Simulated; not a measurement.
Gas-phase electronic energies from the program, PBE0-D4/def2-TZVP geometries. CBS: MP2 limit from def2 TZ/QZ plus the TZ coupled-cluster correction, frozen cores. This one scheme is used for every species. Each species was taken in one conformer, which may not be the lowest.

`FC[SiH2]F` + `O=CO` → `O=CO[SiH2]F` + fluoromethane  (ligand exchange at the Si–C bond)

`FC[SiH2]F`:

```xyz
8

F    -0.744   -1.746   -0.411
C    -0.109   -0.858    0.447
Si    0.099    0.833   -0.350
F     1.172    0.747   -1.532
H     0.859   -1.285    0.731
H    -0.711   -0.769    1.361
H     0.615    1.772    0.678
H    -1.182    1.305   -0.924
```

`O=CO`:

Z-matrix (Å, degrees):
```
C
O 1 1.194
O 1 1.335 2 125.1
H 1 1.099 2 125.1 3 -180.0
H 3 0.969 1 107.3 2 0.0
```

`O=CO[SiH2]F`:

```xyz
8

O    -0.052    1.885    0.310
C    -0.256    1.004    1.088
O    -0.188   -0.302    0.791
Si    0.140   -0.815   -0.768
F     1.656   -0.505   -1.119
H    -0.525    1.151    2.143
H    -0.739   -0.143   -1.740
H    -0.037   -2.276   -0.705
```

`CF`:

Cartesian coordinates in Å:
```
C -0.014 -0.017 0.057
F 0.310 0.375 -1.222
H 0.430 -0.996 0.253
H -1.101 -0.079 0.147
H 0.376 0.717 0.765
```

```json
{"species": "`FC[SiH2]F`", "CCSD/CBS(def2) energy (Eh)": "-529.14302"}
{"species": "`O=CO`", "CCSD/CBS(def2) energy (Eh)": "-189.57721"}
{"species": "`O=CO[SiH2]F`", "CCSD/CBS(def2) energy (Eh)": "-579.14314"}
{"species": "`CF`", "CCSD/CBS(def2) energy (Eh)": "-139.62164"}
```

Work out ΔE.

ΔE = (-579.14314) + (-139.62164) − (-529.14302) − (-189.57721) = -0.04455 Eh = -28.0 kcal/mol. CCSD(T)/CBS gives -27.7 kcal/mol.

Largest T1 diagnostic among the species: 0.016.

From BLYP to BHLYP (50 % exact exchange), in def2-TZVPP and without D4, ΔE moves by −3.5 kcal/mol. Leaving LDA and LC-ωPBE aside and taking each functional with its dispersion term where it has one, the values, not all of them listed here, spread over 5.7 kcal/mol, from BHLYP-D4 to PBE-D4. In def2-TZVPP, CCSD(T) changes the Hartree–Fock value by +2.9 kcal/mol (the triples alone add +0.3 kcal/mol) and MP2 changes it by +2.1 kcal/mol.

Wall-clock times of runs on species here (5 to 8 atoms): PBE-D4/def2-TZVPP single point (4 runs), 0.7 to 2.6 s each; BHLYP-D4/def2-TZVPP single point (4 runs), 0.6 to 2.9 s each; PBE0-D4/def2-TZVPP single point (4 runs), 0.55 to 3.2 s each; PBE0-D4/def2-TZVP relaxation (4 runs), 4.2 to 28 s each; CCSD(T)/def2-TZVPP single point (4 runs), 1.5 to 96 s each; PBE0-D4/def2-TZVP vibrational analysis (4 runs), 7.5 s to 1.7 min each. They ran on 2 threads of various AMD EPYC and Arm Neoverse processors (where recorded). Some hosts were shared with other jobs. The program was a development build.
